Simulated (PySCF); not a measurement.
CBCl₂NO, SMILES O=C=NB(Cl)Cl. Atoms are numbered in the order given.

```xyz
6

B      0.0000     0.0000     0.4285
Cl     0.0000     1.5226     1.3160
Cl     0.0000    -1.5226     1.3160
N      0.0000     0.0000    -0.9777
C      0.0000     0.0000    -2.1869
O      0.0000     0.0000    -3.3651
```

Coordinates come from a PBE-D3(BJ)/def2-SVP optimisation. The structure was generated by enumeration, and PubChem lists no compound with its InChIKey, so it may never have been made. The values are those of a single conformer.

Two levels are set side by side: PBE/pcSseg-1 (PySCF) and B3LYP/pcSseg-1 (PySCF). GIAO shifts against BF3 (¹¹B), H2O (¹⁷O), HCl (³⁵Cl), NH3 (¹⁵N), TMS (¹³C) at the same level; non-relativistic, no solvent, atoms listed together averaged. Without spin–orbit terms, shifts of atoms bonded to Cl or Br come out too high at both levels. Differences are taken from unrounded values.

```json
[
 {"quantity": "δ(¹¹B) of B1 (ppm)", "B3LYP": "21.1"},
 {"quantity": "δ(³⁵Cl) of Cl2, Cl3 (ppm)", "B3LYP": "248.3"},
 {"quantity": "δ(¹⁵N) of N4 (ppm)", "B3LYP": "91.6"},
 {"quantity": "δ(¹³C) of C5 (ppm)", "B3LYP": "129.6"},
 {"quantity": "δ(¹⁷O) of O6 (ppm)", "B3LYP": "190.0"}
]
```

Q: What does PBE give, and how far is it from B3LYP? (An estimate is asked for; the answer gives what the named calculation found.)

A: 
```json
[
 {"quantity": "δ(¹¹B) of B1 (ppm)", "PBE": "17.3", "PBE minus B3LYP": "-3.8"},
 {"quantity": "δ(³⁵Cl) of Cl2, Cl3 (ppm)", "PBE": "278.8", "PBE minus B3LYP": "30.5"},
 {"quantity": "δ(¹⁵N) of N4 (ppm)", "PBE": "100.2", "PBE minus B3LYP": "8.6"},
 {"quantity": "δ(¹³C) of C5 (ppm)", "PBE": "125.8", "PBE minus B3LYP": "-3.9"},
 {"quantity": "δ(¹⁷O) of O6 (ppm)", "PBE": "196.0", "PBE minus B3LYP": "6.0"}
]
```

Rough cost on one machine, each run with all the roots and properties that it gave: B3LYP against PBE within a factor of 2.
